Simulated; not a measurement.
```yaml
crystal:
  periodic: [false, false, false]
  atoms:
    - {symbol: Sm, position_ang: [0.103933, -0.194159, 0.027554]}
    - {symbol: C, position_ang: [2.486484, 0.067560, 0.614795]}
    - {symbol: Si, position_ang: [2.978422, 0.133906, -1.147913]}
    - {symbol: H, position_ang: [2.715187, 0.991063, 1.173648]}
    - {symbol: H, position_ang: [2.885948, -0.807132, 1.157457]}
    - {symbol: H, position_ang: [1.631346, -0.102477, -1.905032]}
    - {symbol: H, position_ang: [3.414457, 1.460075, -1.681979]}
    - {symbol: H, position_ang: [3.838203, -0.958333, -1.700844]}
    - {symbol: C, position_ang: [-1.131956, 1.867013, 0.072283]}
    - {symbol: Si, position_ang: [-1.534542, 2.508506, 1.765741]}
    - {symbol: H, position_ang: [-0.521715, 2.610218, -0.480083]}
    - {symbol: H, position_ang: [-2.065558, 1.701590, -0.502162]}
    - {symbol: H, position_ang: [-2.363730, 1.500608, 2.514000]}
    - {symbol: H, position_ang: [-0.270750, 2.687288, 2.562793]}
    - {symbol: H, position_ang: [-2.274833, 3.814507, 1.844987]}
    - {symbol: C, position_ang: [-1.281833, -2.177066, 0.510878]}
    - {symbol: Si, position_ang: [-1.441217, -2.571405, -1.269258]}
    - {symbol: H, position_ang: [-0.768479, -2.956307, 1.098672]}
    - {symbol: H, position_ang: [-2.238639, -1.911887, 0.991448]}
    - {symbol: H, position_ang: [-2.780079, -2.389229, -1.907335]}
    - {symbol: H, position_ang: [-0.591110, -1.456680, -1.963781]}
    - {symbol: H, position_ang: [-0.789517, -3.817661, -1.775890]}
basis:
  gaussian: {orbitals: def2-TZVP, initial_orbitals: start.molden}
magnetization: {spin_polarized: true, initial_magnetization: 5}
hamiltonian: {xc: {name: CAM-B3LYP}, dispersion: d4}
scf: {omitted_lower_state_checks: [starts]}
output: {orbitals: {seedname: orbitals}}
```

The file start.molden holds the orbitals of an earlier run on this structure, at another level or in another basis.

```sh
$ dft run in.yaml --threads 4 --pin off --events-out ev --progress --plain --max-ram 6963MiB
```

(1) Does this run fit into the memory that it is given?

Results:

(1) No. It has 387 basis functions, and the program plans for 8 GiB where 7 GiB are given.

The CAM-B3LYP-D4/def2-TZVP single point behind this (22 atoms in its input) lasted 4 s of wall time on 4 threads of AMD EPYC 9R45. The host was shared, so the time is rough. The program was a development build.
